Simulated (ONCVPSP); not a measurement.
Pt (Z = 78): ONCV pseudisation with PBEsol, scalar-relativistic reference atom.

The input file (ONCVPSP 4.0.1):

```
# ATOM AND REFERENCE CONFIGURATION
# atsym  z   nc   nv     iexc    psfile
  Pt 78.00   10    3  -116133      upf
#
#   n    l    f
    1    0    2.00
    2    0    2.00
    2    1    6.00
    3    0    2.00
    3    1    6.00
    3    2   10.00
    4    0    2.00
    4    1    6.00
    4    2   10.00
    4    3   14.00
    5    0    2.00
    5    1    6.00
    5    2    8.00
#
# PSEUDOPOTENTIAL AND OPTIMIZATION
# lmax
    2
#
#   l,   rc,      ep,       ncon, nbas, qcut
    0    1.10    0.00    4    7    4.80
    1    1.70    0.00    4    8    9.60
    2    2.05    0.00    4    8    7.90
#
# LOCAL POTENTIAL
# lloc, lpopt,  rc(5),   dvloc0
    4    4    1.10    0.00
#
# VANDERBILT-KLEINMAN-BYLANDER PROJECTORs
# l, nproj, debl
    0    3    1.10
    1    1    2.00
    2    2    0.60
#
# MODEL CORE CHARGE
# icmod, fcfact, rcfact
    3    6.00    1.05
#
# LOG DERIVATIVE ANALYSIS
# epsh1, epsh2, depsh
   -6.00    5.00    0.04
#
# OUTPUT GRID
# rlmax, drl
    6.00    0.01
#
# TEST CONFIGURATIONS
# ncnf
    4
# nvcnf
#   n    l    f
    4
    5    0    2.00
    5    1    6.00
    5    2    9.00
    6    0    1.00
#
    3
    5    0    2.00
    5    1    6.00
    5    2    9.00
#
    3
    5    0    2.00
    5    1    6.00
    5    2    7.00
#
    4
    5    0    2.00
    5    1    6.00
    5    2    8.00
    6    0    2.00
#
```

Command:

```bash
oncvpsp.x < Pt.dat > Pt.out
```

The program printed (shortened: citation, most of the input echo, consistency checks and plot data are left out):

```
ONCVPSP  (Optimized Norm-Conservinng Vanderbilt PSeudopotential)
scalar-relativistic version 4.0.1

#   n    l    f        energy (Ha)
    1    0    2.00    -2.8823388E+03
    2    0    2.00    -5.0699434E+02
    2    1    6.00    -4.3948500E+02
    3    0    2.00    -1.1967335E+02
    3    1    6.00    -1.0001851E+02
    3    2   10.00    -7.8711526E+01
    4    0    2.00    -2.6310186E+01
    4    1    6.00    -1.9865072E+01
    4    2   10.00    -1.2043079E+01
    4    3   14.00    -3.3500753E+00
    5    0    2.00    -4.5139026E+00
    5    1    6.00    -2.8249397E+00
    5    2    8.00    -9.5216220E-01

Reference configufation results
  iterations    23
  all-electron total energy (Ha)   -1.84072906D+04

Begin loop to  construct optimized pseudo wave functions
and semi-local pseudopoentials for all angular momenta

WARNING wellstate: negative energy specified for n= 6 l=  0
WARNING scattering state with energy  0.25000000
WARNING will be used for the first projector

   Wellstate for l =  0  n =  7
     eigenvalue =   0.2500
     asymptotic potential =   0.7500
     half-point radius =  3.3192

   Wellstate for l =  0  n =  8
     eigenvalue =   1.3500
     asymptotic potential =   1.8500
     half-point radius =  3.8387

Calculating optimized projector #   1

 for l=   0

    Fraction of norm inside rc  0.712908
    Optimizing pswf for qcut=   4.79 a_B^-1,  ecut=  11.49 Ha
    Residual kinetic energy error=  2.27D-01 Ha

    Energy error per electron        Cutoff
         Ha          eV             Ha
         0.01000     0.27211       86.48
         0.00100     0.02721      104.76
         0.00010     0.00272      144.55

Calculating optimized projector #   2

 for l=   0

    Fraction of norm inside rc  0.023530
    Optimizing pswf for qcut=   4.79 a_B^-1,  ecut=  11.49 Ha
    Residual kinetic energy error=  3.36D-02 Ha

    Energy error per electron        Cutoff
         Ha          eV             Ha
         0.01000     0.27211       18.04
         0.00100     0.02721       61.63
         0.00010     0.00272       97.71
         0.00001     0.00027      143.84

Calculating optimized projector #   3

 for l=   0

    Fraction of norm inside rc  0.019120
    Optimizing pswf for qcut=   4.79 a_B^-1,  ecut=  11.49 Ha
    Residual kinetic energy error=  3.78D-02 Ha

    Energy error per electron        Cutoff
         Ha          eV             Ha
         0.01000     0.27211       18.56
         0.00100     0.02721       51.11
         0.00010     0.00272       97.57
         0.00001     0.00027      151.06

Calculating optimized projector #   1

 for l=   1

    Fraction of norm inside rc  0.931455
    Optimizing pswf for qcut=   9.61 a_B^-1,  ecut=  46.19 Ha
    Residual kinetic energy error=  2.66D-08 Ha

    Energy error per electron        Cutoff
         Ha          eV             Ha
         0.01000     0.27211       11.24
         0.00100     0.02721       24.37
         0.00010     0.00272       31.03
         0.00001     0.00027       36.06

WARNING wellstate: negative energy specified for n= 6 l=  2
WARNING scattering state with energy  0.25000000
WARNING will be used for the first projector

   Wellstate for l =  2  n =  7
     eigenvalue =   0.2500
     asymptotic potential =   0.7500
     half-point radius =  6.7915

Calculating optimized projector #   1

 for l=   2

    Fraction of norm inside rc  0.811602
    Optimizing pswf for qcut=   7.90 a_B^-1,  ecut=  31.23 Ha
    Residual kinetic energy error=  6.60D-08 Ha

    Energy error per electron        Cutoff
         Ha          eV             Ha
         0.01000     0.27211       15.20
         0.00100     0.02721       19.43
         0.00010     0.00272       23.13
         0.00001     0.00027       26.01

Calculating optimized projector #   2

 for l=   2

    Fraction of norm inside rc  0.054687
    Optimizing pswf for qcut=   7.90 a_B^-1,  ecut=  31.23 Ha
    Residual kinetic energy error=  1.94D-08 Ha

    Energy error per electron        Cutoff
         Ha          eV             Ha
         0.01000     0.27211       11.89
         0.00100     0.02721       16.86
         0.00010     0.00272       21.20
         0.00001     0.00027       24.58

Construct Vanderbilt / Kleinmman-Bylander projectors

B matrix Hermiticity error, ll=   0
   1   2   -7.2105E-04
   1   3    8.3859E-04
   2   3    4.0495E-05

  Orthonormal projector coefficients  1.0205E+03  2.5335E+01  9.9857E+00

B matrix Hermiticity error, ll=   2
   1   2   -9.7289E-05

  Orthonormal projector coefficients  4.3787E+00  7.5557E-01

Model core correction analysis
  based on d2Exc/dn_idn_j

d2excae - all-electron derivatives

   -2.877537D-02   -2.490291D-02   -1.346546D-02
   -2.490297D-02   -2.438769D-02   -1.660431D-02
   -1.346553D-02   -1.660431D-02   -1.939278D-02

d2excps - pseudofunction derivatives with no core correction

   -4.504752D-02   -3.517940D-02   -1.734673D-02
   -3.518061D-02   -3.137759D-02   -1.915873D-02
   -1.734718D-02   -1.915885D-02   -2.058390D-02

rms 2nd derivative error    7.954583E-03

rmatch, rhocmatch    0.8164   17.8020

Teter function model core charge with specified parameters

d2excps - pseudofunction derivatives with core correction

   -3.443230D-02   -2.941495D-02   -1.598748D-02
   -2.941526D-02   -2.738811D-02   -1.813958D-02
   -1.598779D-02   -1.813963D-02   -2.034051D-02

rms 2nd derivative error    3.334291E-03

Pseudoatom total energy -119.556547

Diagnostic tests using Vanderbilt-Kleinman-Bylander pseudopotentials
  1 or more projectors used as specified by nproj input data

   l    rcore       rmatch      e in        delta e   norm test  slope test

   0   1.1010488   1.1344790  -4.5139026  -0.0000499   1.0002916   1.0003313
   0   1.1010488   1.1344790   0.2500000   0.0000436   1.0007976   1.0007976
   0   1.1010488   1.1344790   1.3500000   0.0000850   1.0008750   1.0008750

   1   1.7039590   1.7556949  -2.8249397  -0.0000017   0.9999968   0.9999982

   2   2.0511459   2.1134231  -0.9521622   0.0000009   1.0001008   1.0001154
   2   2.0511459   2.1134231   0.2500000   0.0000156   1.0002619   1.0002619

 Testing for bound ghosts
   n   l    E NL Schr. Eq   E Basis Diag.   E Cutoff

   1   0       -4.513953       -4.513874    216.49

   2   1       -2.824941       -2.824940     77.27

   3   2       -0.952161       -0.952091     82.06

 Testing for highly-localized positive-energy ghosts
       l    <radius>/rc     E Basis Diag.   E Cutoff

       0        0.572723       20.639892    216.49  WARNING - GHOST(+)

       0        0.938330       87.295830    216.49  WARNING - GHOST(+)

       0        0.389240     1146.183931    216.49  WARNING - GHOST(+)

Test configuration 0

   n   l     f        eae           eps        diff
   1   0  2.0000-2882.33884948
   2   0  2.0000 -506.99434441
   2   1  6.0000 -439.48499977
   3   0  2.0000 -119.67335340
   3   1  6.0000 -100.01850527
   3   2 10.0000  -78.71152594
   4   0  2.0000  -26.31018571
   4   1  6.0000  -19.86507240
   4   2 10.0000  -12.04307914
   4   3 14.0000   -3.35007526
   5   0  2.0000   -4.51390262   -4.51395250   -4.99D-05
   5   1  6.0000   -2.82493968   -2.82494135   -1.67D-06
   5   2  8.0000   -0.95216220   -0.95216134    8.57D-07

    Total energies and differences
      AE_ref= -1.84072906D+04  AE_tst= -1.84072906D+04  dif=  0.00D+00
      PS_ref= -1.19556547D+02  PS_tst= -1.19556547D+02  dif= -5.68D-14
      PSP excitation error=  5.68D-14

Test configuration 1

   n   l     f        eae           eps        diff
   1   0  2.0000-2881.56410020
   2   0  2.0000 -506.22110922
   2   1  6.0000 -438.71173483
   3   0  2.0000 -118.90040524
   3   1  6.0000  -99.24555742
   3   2 10.0000  -77.93861075
   4   0  2.0000  -25.53728080
   4   1  6.0000  -19.09220034
   4   2 10.0000  -11.27029216
   4   3 14.0000   -2.57756213
   5   0  2.0000   -3.74408267   -3.74369944    3.83D-04
   5   1  6.0000   -2.05947307   -2.05925659    2.16D-04
   5   2  9.0000   -0.22664960   -0.22666793   -1.83D-05
   6   0  1.0000   -0.20938898   -0.20936789    2.11D-05

    Total energies and differences
      AE_ref= -1.84072906D+04  AE_tst= -1.84083646D+04  dif= -1.07D+00
      PS_ref= -1.19556547D+02  PS_tst= -1.20630673D+02  dif= -1.07D+00
      PSP excitation error=  2.15D-04

Test configuration 2

   n   l     f        eae           eps        diff
   1   0  2.0000-2881.86673913
   2   0  2.0000 -506.52089190
   2   1  6.0000 -439.01158163
   3   0  2.0000 -119.20092683
   3   1  6.0000  -99.54608393
   3   2 10.0000  -78.23886955
   4   0  2.0000  -25.83826087
   4   1  6.0000  -19.39316677
   4   2 10.0000  -11.57116292
   4   3 14.0000   -2.87853606
   5   0  2.0000   -4.04671639   -4.04708600   -3.70D-04
   5   1  6.0000   -2.36403297   -2.36408299   -5.00D-05
   5   2  9.0000   -0.52674491   -0.52672709    1.78D-05

    Total energies and differences
      AE_ref= -1.84072906D+04  AE_tst= -1.84080255D+04  dif= -7.35D-01
      PS_ref= -1.19556547D+02  PS_tst= -1.20291498D+02  dif= -7.35D-01
      PSP excitation error=  8.13D-05

Test configuration 3

   n   l     f        eae           eps        diff
   1   0  2.0000-2882.87514504
   2   0  2.0000 -507.53244785
   2   1  6.0000 -440.02310527
   3   0  2.0000 -120.20896364
   3   1  6.0000 -100.55410890
   3   2 10.0000  -79.24760928
   4   0  2.0000  -26.84433436
   4   1  6.0000  -20.39911964
   4   2 10.0000  -12.57705098
   4   3 14.0000   -3.88318483
   5   0  2.0000   -5.03817594   -5.03785666    3.19D-04
   5   1  6.0000   -3.33960740   -3.33970404   -9.66D-05
   5   2  7.0000   -1.42575296   -1.42576668   -1.37D-05

    Total energies and differences
      AE_ref= -1.84072906D+04  AE_tst= -1.84061055D+04  dif=  1.19D+00
      PS_ref= -1.19556547D+02  PS_tst= -1.18371179D+02  dif=  1.19D+00
      PSP excitation error= -2.55D-04

Test configuration 4

   n   l     f        eae           eps        diff
   1   0  2.0000-2881.66609949
   2   0  2.0000 -506.32741721
   2   1  6.0000 -438.81792590
   3   0  2.0000 -119.00555116
   3   1  6.0000  -99.35069394
   3   2 10.0000  -78.04416423
   4   0  2.0000  -25.64183586
   4   1  6.0000  -19.19678649
   4   2 10.0000  -11.37503069
   4   3 14.0000   -2.68204777
   5   0  2.0000   -3.84470302   -3.84323378    1.47D-03
   5   1  6.0000   -2.15407461   -2.15350882    5.66D-04
   5   2  8.0000   -0.29661290   -0.29674177   -1.29D-04
   6   0  2.0000   -0.24064989   -0.24056345    8.64D-05

    Total energies and differences
      AE_ref= -1.84072906D+04  AE_tst= -1.84083283D+04  dif= -1.04D+00
      PS_ref= -1.19556547D+02  PS_tst= -1.20594385D+02  dif= -1.04D+00
      PSP excitation error=  2.24D-04
```

The run took about 3.7 s on one core of a shared server CPU.
